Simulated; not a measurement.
`OC[SiH](O)F` + `C=N` → `C=N[SiH](O)F` + CH₃OH  (ligand exchange at the Si–C bond)

Program: an electronic-structure code. Geometries: PBE0-D4/def2-TZVP. ΔE: electronic, gas phase. CBS: MP2 limit from def2 TZ/QZ plus the TZ coupled-cluster correction, frozen cores. This one scheme is used for every species. Functionals use def2-TZVPP. Each species was taken in one conformer, which may not be the lowest.

```csv
level,ΔE (kJ/mol)
LDA (SPW92),-55.1
CAM-B3LYP-D4,-64.7
```

Q: What does CCSD(T)/CBS give? (Best estimate.)

A: the program gave: -62.3 kJ/mol. The listed levels differ from it by 7.2, -2.4 kJ/mol.

Largest T1 diagnostic among the species: 0.013.

Leaving LDA and LC-ωPBE aside and taking each functional with its dispersion term where it has one, the values, not all of them listed here, spread over 16.0 kJ/mol, from BHLYP-D4 to revPBE-D4. From BLYP to BHLYP (50 % exact exchange), in def2-TZVPP and without D4, ΔE moves by −9.9 kJ/mol.

CCSD(T)/CBS has its own doubt, a few kJ/mol and more with outer-core shells, so smaller differences from it don't rank the levels.

Wall times of runs on species here (5 to 10 atoms): revPBE-D4/def2-TZVPP single point (4 runs), 1.1 to 4.5 s each; CCSD(T)/def2-TZVPP single point (4 runs), 2.5 s to 3.2 min each. They ran on 2 to 4 threads of Arm Neoverse V1 or Intel Xeon Platinum 8259CL (where recorded). Some hosts were shared, and the program was a development build.
